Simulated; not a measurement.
From Cl to I: the vertical ionisation energy

Gas-phase molecules, one atom swapped for its congeners: Sn(CH3)3Cl (trimethyltin chloride); Sn(CH3)3Br (trimethyltin bromide); Sn(CH3)3I (iodotrimethylstannane). All are singlets with charge 0.

Shapes, held fixed at every level: PBE0-D4/def2-TZVP. Programs: an electronic-structure code. Values in eV.

| level | Sn(CH3)3Cl | Sn(CH3)3Br | Sn(CH3)3I |
| --- | --- | --- | --- |
| HF/def2-TZVPP | 9.37 | 9.04 | 8.31 |
| PBE-D4/def2-TZVPP | 9.35 | 9.12 | 8.72 |
| r2SCAN-D4/def2-TZVPP | 9.49 | 9.29 | 8.87 |
| wB97X-V/def2-TZVPP | 10.08 | 9.84 | 9.19 |
| B2PLYP/def2-TZVPP | 9.79 | 9.54 | 9.07 |
| CCSD/def2-TZVPP | 10.10 | 9.78 | 9.08 |
| CCSD(T)/def2-TZVPP | 10.04 | 9.77 | 9.12 |

At CCSD(T)/def2-TZVPP the vertical ionisation energy falls at every step, from 10.04 to 9.12 eV. Every level shows the same order. For atoms past krypton def2 sets carry core potentials with scalar relativity. Relativity is left out for Br. Outer-core shells of Br, I, Sn are correlated, in sets that cover them unevenly. The lone pairs of the heavier congeners lie higher, so an electron comes off more easily. Spin-orbit coupling, which grows down the group, is left out.

Run times: 15 timed runs behind this (inputs of 14 atoms) took 4.9 to 20 s of wall time each (median 11 s), on one NVIDIA H100 GPU, with 2 threads of AMD EPYC 7R13. The hosts and some GPUs were shared with other jobs. The program was a development build.
